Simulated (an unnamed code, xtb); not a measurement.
## Relaxing a trial structure of C2HAlF

The starting geometry of this gas-phase doublet was built from a drawn formula by distance geometry and a force field; its bonds are those of `F[C]1=[C][AlH]1`.

```xyz
5

C    -1.2553   -0.9380   -0.9467
C    -0.6299   -1.7429   -1.9271
Al   -0.2946   -2.3190   -0.1946
F    -2.0655    0.1576   -0.7150
H     0.3230   -3.1790    0.9337
```

Q: Where would you expect an optimisation with r2SCAN-D4/def2-SVP to take it?

A: It keeps its bonds, and is `F[C]1=[C][AlH]1`.

The energy falls by 0.34 eV over 7 steps:

```json
{"step": "1", "E − E(last) (eV)": "0.343"}
{"step": "2", "E − E(last) (eV)": "0.066"}
{"step": "3", "E − E(last) (eV)": "0.003"}
{"step": "4", "E − E(last) (eV)": "0.000"}
{"step": "5", "E − E(last) (eV)": "0.000"}
{"step": "6", "E − E(last) (eV)": "0.000"}
{"step": "7", "E − E(last) (eV)": "0.000"}
```

Final geometry (Å):

```xyz
5

C    -1.2831   -0.9053   -0.9119
C    -0.6973   -1.6610   -1.8506
Al   -0.2669   -2.3336   -0.1405
F    -2.0645    0.1623   -0.8735
H     0.3894   -3.2838    0.9268
```

From the same start GFN2-xTB ends elsewhere, at `FC#[C][AlH]`.

No frequencies were run, so the end isn't proven a minimum. Open shells are spin-unrestricted. Run with the unnamed code, 71 s on 1 thread of Intel(R) Xeon(R) Processor @ 2.50GHz (Skylake/Cascade Lake), with other jobs on the host.
